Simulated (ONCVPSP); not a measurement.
**Cutoff test, As, ONCV**

- Element: As
- Generator: ONCVPSP 4.0.1
- Type: optimised norm-conserving Vanderbilt (ONCV)
- Functional: Wu-Cohen
- Relativity: scalar-relativistic
- Frozen core: [Ar]
- Valence charge: 15
- Reference configuration: 3d10 4s2 4p3
- Partial waves: 4s: rc 1.75 bohr, ncon 4, nbas 7, qcut 3.1 1/bohr, 2 projectors, debl 0.9 Ha; 4p: rc 2.15 bohr, ncon 4, nbas 9, qcut 3.4 1/bohr, 2 projectors, debl 3.8 Ha; 3d: rc 0.60 bohr, ncon 4, nbas 8, qcut 16.8 1/bohr, 1 projector
- Local potential: polynomial inside 0.50 bohr (lpopt 5, dvloc0 0 Ha)
- Core correction: Teter function, fcfact 3, rcfact 1.65

Problem. For each optimised wave give the share of its norm inside rc, the residual kinetic energy above qcut (Ha) and the cutoffs (Ha) for errors of 10, 1, 0.1 and 0.01 mHa per electron.

Solution.

```csv
wave,norm inside rc,residual KE,10 mHa,1 mHa,0.1 mHa,0.01 mHa
4s,0.449,2.1e-02,6.5,32.4,40.1,53.8
s projector 2,0.139,1.6e-02,5.5,16.3,35.9,57.6
4p,0.418,3.4e-04,2.3,3.6,22.2,56.3
p projector 2,0.130,2.2e-02,8.2,28.6,70.2,79.6
3d,0.492,2.6e-02,227.1,618.9,717.2,1102.7
```

The occupied waves need 619 Ha and 717 Ha for 1 and 0.1 mHa. Note: ghosts flagged at negative energy: s at -513.2 eV, p at -75.9 eV; no localised positive-energy state flagged. A true bound ghost makes a file unfit for plane-wave use. Its largest configuration-test error is -498 meV.

Time and hardware: the ONCVPSP run behind this took 3.2 s on one thread (processor not recorded).
